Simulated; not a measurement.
Ts, 117 electrons, occupied as [Rn] 5f13.5 6d10 7s2 7p5.5 (fractional occupations, a model configuration).

Method: Dirac Kohn-Sham, LDA (Slater exchange, Perdew-Wang correlation), spin-unpolarised, spherical densities, finite nucleus; open shells fill j = l - 1/2 first; Fermi nuclear charge, rms radius 6.13 fm (estimated from 0.836 A^(1/3) + 0.57 fm); computed with a radial shooting solver on a logarithmic mesh with Libxc functionals.

Energy parts (hartree):
part                        energy
total                  -53498.0741
kinetic                 80706.5702
electron-nucleus      -152149.9856
Hartree                 18689.4773
exchange-correlation     -744.1360

Orbitals (lengths in bohr, moments of r in powers of bohr; r(max) is where P^2 peaks):
orbital  occ.  eigenvalue (hartree)      <r^4>       <r>    r(max)
1s1/2       2             -7939.775  4.676e-08  0.008997  0.004641
2s1/2       2             -1650.642  5.399e-06   0.03682   0.03166
2p1/2       2             -1617.705  2.689e-06   0.02802   0.01978
2p3/2       4             -1102.853  9.596e-06   0.04238   0.03281
3s1/2       2             -447.4821  0.0001976   0.09845   0.09204
3p1/2       2             -429.4765  0.0001554   0.09032   0.08296
3p3/2       4             -304.0114  0.0003870    0.1159    0.1080
3d3/2       4             -273.8682  0.0002302   0.09852   0.08127
3d5/2       6             -253.7443  0.0002868    0.1053   0.08721
4s1/2       2             -131.2140   0.003692    0.2114    0.2043
4p1/2       2             -121.9619   0.003480    0.2061    0.1979
4p3/2       4             -85.66320   0.007569    0.2523    0.2434
4d3/2       4             -70.85371   0.007037    0.2431    0.2293
4d5/2       6             -65.30534   0.008403    0.2550    0.2406
4f5/2       6             -45.93303   0.006616    0.2337    0.1951
4f7/2       8             -44.27591   0.007181    0.2392    0.1998
5s1/2       2             -36.07586    0.05146    0.4147    0.4046
5p1/2       2             -31.76599    0.05468    0.4186    0.4058
5p3/2       4             -20.96716     0.1163    0.5067    0.4895
5d3/2       4             -14.58344     0.1466    0.5299    0.5019
5d5/2       6             -13.10686     0.1756    0.5547    0.5243
5f5/2       6              -5.45229     0.3076    0.6172    0.5506
5f7/2     7.5              -5.11203     0.3372    0.6314    0.5622
6s1/2       2              -7.63594     0.7801    0.8217    0.7849
6p1/2       2              -5.95209     0.9693    0.8627    0.8141
6p3/2       4              -3.38777      2.344     1.073    0.9978
6d3/2       4              -1.34123      5.457     1.290     1.138
6d5/2       6              -1.10081      7.149     1.374     1.202
7s1/2       2              -0.92362      22.03     1.861     1.669
7p1/2       2              -0.49344      43.95     2.166     1.865
7p3/2     3.5              -0.19277      193.1     3.070     2.525

The highest occupied level is 7p3/2 at -5.246 eV. The electron density at the nucleus is 5.524e+07 e/bohr^3. Summed over all electrons, <r^2> = 98.61 bohr^2, which gives a Langevin (diamagnetic) susceptibility term of -78.1 x 10^-6 cm^3/mol.

Timing: the calculation behind this needed 0.25 s of wall time on one thread (processor not recorded).
